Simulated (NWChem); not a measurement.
|  | SMILES | formula | geometry optimised at |
|---|---|---|---|
| A | [NH2][InH][Cl] | InNH3Cl | PBE0/def2-SVP |
| B | NBCl | BNH3Cl | PBE0/def2-SVP |
| C | [SiH3][Sb]([Cl])[Cl] | SiSbH3Cl2 | PBE0/def2-SVP |
| D | [Cl][AlH][NH2] | AlNH3Cl | PBE0/def2-SVP |

### Question
Rank by static isotropic polarisability, lowest first, as NWChem gives it at PBE0/def2-SVPD; def2 core potentials past Kr. Flexible species stand in one conformer each, which need not be the lowest.

### Answer
B (38.4 bohr³), D (49.2 bohr³), A (59.7 bohr³), C (103.3 bohr³)
